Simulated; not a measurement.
The numbers below are computed, except where a source is named.
All-electron atom: Sn3+ in [Kr] 4d10 5s1 (the NIST ground configuration). Code: a radial shooting solver on a logarithmic mesh with Libxc functionals. Model: non-relativistic Kohn-Sham, B86b exchange with PBE correlation, spin-unpolarised, spherical densities, point nucleus; relativity is left out, which matters for an element this heavy.

Unscreened Slater integrals over Kohn-Sham orbitals (cm^-1).

F0(5s,5s): 90066
F0(5s,4d): 109740
G2(5s,4d): 14114
F0(5s,4p): 112290
G1(5s,4p): 7710.0
F0(5s,4s): 112980
G0(5s,4s): 5356.4
F0(4d,4d): 185120
F2(4d,4d): 93178
F4(4d,4d): 61414
F0(4d,4p): 200370
F2(4d,4p): 101220
G1(4d,4p): 128740
G3(4d,4p): 79349
F0(4d,4s): 204910
G2(4d,4s): 97857
F0(4p,4p): 219900
F2(4p,4p): 115510
F0(4p,4s): 225860
G1(4p,4s): 154380
F0(4s,4s): 232390

Run time: the calculation behind this took 0.1 s of wall time on one thread (processor not recorded).
